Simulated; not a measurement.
```yaml
crystal:
  periodic: [false, false, false]
  atoms:
    - {symbol: Ge, position_ang: [1.579232, -2.006342, 0.417391]}
    - {symbol: Ge, position_ang: [-2.116823, -1.519821, 0.545976]}
    - {symbol: Ge, position_ang: [1.078488, -0.041099, -1.277129]}
    - {symbol: Ge, position_ang: [-0.266994, 1.414870, 0.365989]}
    - {symbol: F, position_ang: [-0.372685, -2.429931, 0.716695]}
    - {symbol: F, position_ang: [2.571323, 0.909359, -1.323940]}
    - {symbol: F, position_ang: [1.434465, -0.573424, 1.520970]}
    - {symbol: F, position_ang: [-1.353009, 0.116389, 1.367510]}
    - {symbol: F, position_ang: [-1.532231, -0.819230, -1.049941]}
    - {symbol: F, position_ang: [-1.582231, -0.869230, -1.049941]}
    - {symbol: F, position_ang: [0.409776, 0.323969, -2.861329]}
    - {symbol: F, position_ang: [0.270267, 2.331226, 1.752727]}
basis:
  gaussian: {orbitals: cc-pVTZ-DK}
hamiltonian: {xc: {name: RPBE}, dispersion: d4}
scf: {lower_state_search: off}
```

```sh
$ dft run in.yaml --threads 4 --pin off --events-out ev --progress --plain --max-ram 6963MiB
```

It prints (some lines left out):

```
Functional definition: RPBE
2660 factors; their error is unknown
mean field evaluation 1: about -239273.2164 eV, gradient 1.6e2 eV
mean field evaluation 2: about -237197.5669 eV, gradient 9.1e2 eV
mean field evaluation 4: about -239303.4827 eV, gradient 1.2e2 eV
mean field evaluation 8: about -239326.9686 eV, gradient 1.1e1 eV
mean field evaluation 16: about -239327.6540 eV, gradient 4.2e0 eV
a density is far from that of the atoms, so the factors are made again for it
2859 factors; integrals over basis functions are off by at most 9.6e-4 eV
mean field -239327.65506557 eV, -8795.1291015487 hartree, gradient 9.8e-6 eV, S^2 0.000000; 0 other end points of the search recorded, 0 dependent functions left out
reference -239327.65511952 eV, -8795.1291035313 hartree; 100, 100 occupied and 312, 312 virtual orbitals, 2859 factors
Total energy: -239329.39388850 eV, -8795.1930021125 hartree
Relativity: scalar
Checks for a lower state left out: stability, starts, cluster_reference, orbital_swaps, neighbouring_geometries, increment
```

Q: Something in this input is off. What?

A: One atom was put on top of another. The run converged. The result belongs to that input, not to the species as meant.

Run time: the calculation behind this (12 atoms in its input) took 26 s on 4 threads of Intel Xeon 6975P-C. The host was shared, and the program was a development build.
